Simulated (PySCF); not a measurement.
# How ionic is MSb along the halogens?

r²SCAN in PySCF with def2-SVP on every atom (core potentials on Sb, I, At), for the lowest determinant that a PBE0 search found; no spin–orbit coupling. A negative dipole means M(+)Sb(−).

| M | state (unpaired electrons) | Re (Å) | μ (D) |
| --- | --- | --- | --- |
| F | triplet (π ↑↑) | 1.950 | 2.44 |
| Br | triplet (π ↑↑) | 2.517 | 2.01 |
| I | triplet (π ↑↑) | 2.711 | 1.57 |
| At | triplet (π ↑↑) | 2.801 | 1.08 |

Give the ionic character |μ|/(e·Re) of each, with 1 e·Å = 4.803 D, and the positive end.

SbF 26 % (Sb positive), SbBr 17 % (Sb positive), SbI 12 % (Sb positive), SbAt 8 % (Sb positive). Lone pairs and polarisation enter μ too, so this number is only a rough measure of charge transfer.

These are scalar-relativistic numbers at best; spin–orbit coupling would shift them, the dissociation energy most. States were picked by a PBE0 search and need not be the measured ground states.
